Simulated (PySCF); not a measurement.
Species: C5H16Si2.
SMILES with atom numbers: `[CH3:1][CH2:2][CH2:3][C@@H:4]([SiH3:5])[CH2:6][SiH3:7]` (hydrogens: H8, H9, H10 on C1; H11, H12 on C2; H13, H14 on C3; H15 on C4; H16, H17, H18 on Si5; H19, H20 on C6; H21, H22, H23 on Si7)

Torsions of this conformer, `[CH3:1][CH2:2][CH2:3][C@@H:4]([SiH3:5])[CH2:6][SiH3:7]`: C1–C2–C3–C4 176°, C2–C3–C4–Si5 58°, C3–C4–C6–Si7 59°.

The closed-shell ground state was solved at several levels (PySCF, density fitting, gas phase, non-relativistic). One conformer (not necessarily the lowest) at the PBE0-D3(BJ)/def2-SVP geometry, without solvent, vibrations or thermal averaging.

| level | basis functions | HOMO (eV) | LUMO (eV) | gap (eV) | dipole (D) |
| --- | --- | --- | --- | --- | --- |
| wB97X-D/def2-SVPD | 276 | -9.57 | 1.95 | 11.52 | 0.40 |
| PBE0/pcSseg-1 | 213 | -7.81 | 0.70 | 8.51 | 0.41 |

Problem. What might HF/pcSseg-1 (213 basis functions) give for the same quantities?

Solution. HOMO -10.67 eV, LUMO 3.80 eV, gap 14.47 eV, dipole 0.41 D.

Problem. Over all these levels, which gives the widest orbital gap and which the narrowest?

Solution. HF/pcSseg-1 (Hartree–Fock, all exact exchange) has the widest, 14.47 eV, and PBE0/pcSseg-1 (global hybrid, 25 % exact exchange) the narrowest, 8.51 eV. The two share the basis. From the narrowest to the widest the HOMO moves by -2.86 eV and the LUMO by +3.10 eV. The HOMO need not be the same orbital at Hartree–Fock and at DFT levels.

Problem. How far do the dipole and the HOMO energy spread over the levels?

Solution. The dipole runs from 0.40 to 0.41 D (mean 0.41 D) and the HOMO from -10.67 to -7.81 eV.

Wall-clock times with 23 atoms in the input: HF/pcSseg-1 NMR shielding, 57 s; PBE0/pcSseg-1 NMR shielding, 2.1 min; TDDFT wB97X-D/def2-SVPD, 7.5 min. They ran on one thread of Intel Xeon at 2.5 GHz. Each time covers all that its run computed. The hosts were shared with other jobs, which can slow a run.
